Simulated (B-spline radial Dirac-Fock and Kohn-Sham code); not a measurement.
Ra²⁹⁺: eigenvalues, ΔSCF and the reference

System: Ra²⁹⁺, [Kr] 4d10 4f13.

The density-functional columns are spherical, spin-unpolarised Dirac-Kohn-Sham results without Breit or QED terms: −ε is minus the orbital energy of the initial state and ΔSCF the difference of two total energies. The reference in the last column comes from ΔSCF Dirac-Fock with Breit, self-energy and vacuum polarisation, finite nucleus, configuration average. All numbers are from a radial atomic solver, in eV; a selection of levels is shown. The Kohn-Sham columns are given as differences from the reference. For the 1s level of heavy atoms much of the gap between ΔSCF and the reference is the Breit and QED part, -629.5 eV here; for other levels the error of the functional can be larger.

| level | LDA −ε − DF | LDA ΔSCF − DF | Dirac-Fock |
| --- | --- | --- | --- |
| 1s | -109.9 | +623.6 | 104795.3 |
| 2s | -195.4 | -42.9 | 20106.4 |
| 2p1/2 | -129.3 | +65.1 | 19355.3 |
| 2p3/2 | -161.7 | -3.7 | 16312.9 |
| 3s | -120.3 | -64.4 | 5672.5 |
| 3p1/2 | -97.8 | -38.3 | 5335.2 |
| 3p3/2 | -98.5 | -45.1 | 4633.6 |
| 3d3/2 | -75.3 | -13.4 | 4097.3 |
| 3d5/2 | -77.9 | -18.1 | 3953.7 |
| 4s | -68.4 | -37.9 | 2019.9 |
| 4p1/2 | -58.9 | -28.3 | 1869.3 |
| 4p3/2 | -58.2 | -29.5 | 1683.6 |
| 4d3/2 | -44.4 | -15.6 | 1440.6 |
| 4d5/2 | -44.5 | -16.2 | 1405.3 |
| 4f | -28.3 | +0.8 | 1084.1 |

Values without a named source are computed, but for edge energies of neutral atoms, which are taken from tables.
